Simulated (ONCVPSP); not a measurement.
**Pseudopotential generation for H: ONCV, PBE, scalar-relativistic.**

The input file (ONCVPSP 4.0.1):

```
# ATOM AND REFERENCE CONFIGURATION
# atsym  z   nc   nv     iexc    psfile
  H 1.00    0    1        4      upf
#
#   n    l    f
    1    0    1.00
#
# PSEUDOPOTENTIAL AND OPTIMIZATION
# lmax
    1
#
#   l,   rc,      ep,       ncon, nbas, qcut
    0    0.80    0.00    4    7    7.40
    1    0.85    0.10    4    7   11.30
#
# LOCAL POTENTIAL
# lloc, lpopt,  rc(5),   dvloc0
    4    5    0.70   -1.00
#
# VANDERBILT-KLEINMAN-BYLANDER PROJECTORs
# l, nproj, debl
    0    1    4.00
    1    2    1.30
#
# MODEL CORE CHARGE
# icmod, fcfact, rcfact
    0    0.00    0.00
#
# LOG DERIVATIVE ANALYSIS
# epsh1, epsh2, depsh
   -2.00    5.00    0.02
#
# OUTPUT GRID
# rlmax, drl
    6.00    0.01
#
# TEST CONFIGURATIONS
# ncnf
    1
# nvcnf
#   n    l    f
    1
    1    0    0.50
#
```

Command:

```bash
oncvpsp.x < H.dat > H.out
```

Output (shortened: citation, most of the input echo, consistency checks and plot data are left out):

```
ONCVPSP  (Optimized Norm-Conservinng Vanderbilt PSeudopotential)
scalar-relativistic version 4.0.1

#   n    l    f        energy (Ha)
    1    0    1.00    -2.3860194E-01

Reference configufation results
  iterations    22
  all-electron total energy (Ha)   -4.58934602D-01

Begin loop to  construct optimized pseudo wave functions
and semi-local pseudopoentials for all angular momenta

Calculating optimized projector #   1

 for l=   0

    Fraction of norm inside rc  0.198451
    Optimizing pswf for qcut=   7.40 a_B^-1,  ecut=  27.39 Ha
    Residual kinetic energy error=  4.52D-04 Ha

    Energy error per electron        Cutoff
         Ha          eV             Ha
         0.01000     0.27211       10.20
         0.00100     0.02721       22.47
         0.00010     0.00272       71.46
         0.00001     0.00027      173.33

   Wellstate for l =  1  n =  2
     eigenvalue =   0.1000
     asymptotic potential =   0.6000
     half-point radius =  9.7863

   Wellstate for l =  1  n =  3
     eigenvalue =   1.4000
     asymptotic potential =   1.9000
     half-point radius =  3.5466

Calculating optimized projector #   1

 for l=   1

    Fraction of norm inside rc  0.001974
    Optimizing pswf for qcut=  11.29 a_B^-1,  ecut=  63.74 Ha
    Residual kinetic energy error=  4.29D-09 Ha

    Energy error per electron        Cutoff
         Ha          eV             Ha
         0.01000     0.27211        0.65
         0.00100     0.02721        1.96
         0.00010     0.00272        5.45
         0.00001     0.00027       13.76

Calculating optimized projector #   2

 for l=   1

    Fraction of norm inside rc  0.031526
    Optimizing pswf for qcut=  11.29 a_B^-1,  ecut=  63.74 Ha
    Residual kinetic energy error=  1.05D-07 Ha

    Energy error per electron        Cutoff
         Ha          eV             Ha
         0.01000     0.27211        3.93
         0.00100     0.02721        8.58
         0.00010     0.00272       18.99
         0.00001     0.00027       34.67

Construct Vanderbilt / Kleinmman-Bylander projectors

B matrix Hermiticity error, ll=   1
   1   2    9.0054E-07

  Orthonormal projector coefficients -8.9992E-01  1.8605E-01

Pseudoatom total energy   -0.458811

Diagnostic tests using Vanderbilt-Kleinman-Bylander pseudopotentials
  1 or more projectors used as specified by nproj input data

   l    rcore       rmatch      e in        delta e   norm test  slope test

   0   0.8037126   0.8281151  -0.2386019  -0.0000030   0.9999980   0.9999891

   1   0.8532584   0.8791652   0.1000000  -0.0000596   1.0000396   1.0000396
   1   0.8532584   0.8791652   1.4000000  -0.0000529   1.0000498   1.0000498

 Testing for bound ghosts
   n   l    E NL Schr. Eq   E Basis Diag.   E Cutoff

   1   0       -0.238605       -0.027701    192.98

 Testing for highly-localized positive-energy ghosts
       l    <radius>/rc     E Basis Diag.   E Cutoff

Test configuration 0

   n   l     f        eae           eps        diff
   1   0  1.0000   -0.23860194   -0.23860490   -2.96D-06

    Total energies and differences
      AE_ref= -4.58934602D-01  AE_tst= -4.58934602D-01  dif=  0.00D+00
      PS_ref= -4.58811352D-01  PS_tst= -4.58811352D-01  dif=  5.83D-15
      PSP excitation error= -5.83D-15

Test configuration 1

   n   l     f        eae           eps        diff
   1   0  0.5000   -0.46601318   -0.46593112    8.21D-05

    Total energies and differences
      AE_ref= -4.58934602D-01  AE_tst= -2.83946893D-01  dif=  1.75D-01
      PS_ref= -4.58811352D-01  PS_tst= -2.83839155D-01  dif=  1.75D-01
      PSP excitation error=  1.55D-05
```

The run took about 1.5 s on one core of a shared server CPU.
